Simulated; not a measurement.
H5InO (SMILES O.[InH3]) moved off its minimum; all values from the program, cores frozen in correlated methods. Elements past Kr take the def2 small-core potentials, without spin–orbit coupling.
(charge 0, multiplicity 1)
```xyz
7

In    -0.3120     0.2079    -0.0643
H     -0.8578     0.4975     1.5477
H      0.3266     1.3504    -1.1141
H     -0.9517    -1.2132    -0.8556
O      1.8746    -0.8384     0.3019
H      2.5621    -0.5335    -0.1180
H      1.9114    -1.8705     0.0592
```

Forces at HF/def2-TZVPP (eV/Å):

```tsv
atom	Fx	Fy	Fz
In1	-0.493	-0.647	0.239
H2	0.087	0.096	0.150
H3	0.400	0.745	-0.438
H4	-0.019	-0.168	-0.002
O5	-4.659	-7.345	1.824
H6	5.162	2.772	-3.062
H7	-0.478	4.548	1.289
```

Give the forces (eV/Å), the total energy and the dipole at CCSD(T)/def2-TZVPPD.


```
atom      Fx      Fy      Fz
----  ------  ------  ------
In1   -0.445  -0.648   0.238
H2     0.035   0.110   0.326
H3     0.474   0.832  -0.548
H4    -0.065  -0.293  -0.075
O5    -5.606  -6.512   2.733
H6     5.982   3.008  -3.628
H7    -0.374   3.502   0.954
```
Energy -267.3612 hartree, dipole 3.79 D.
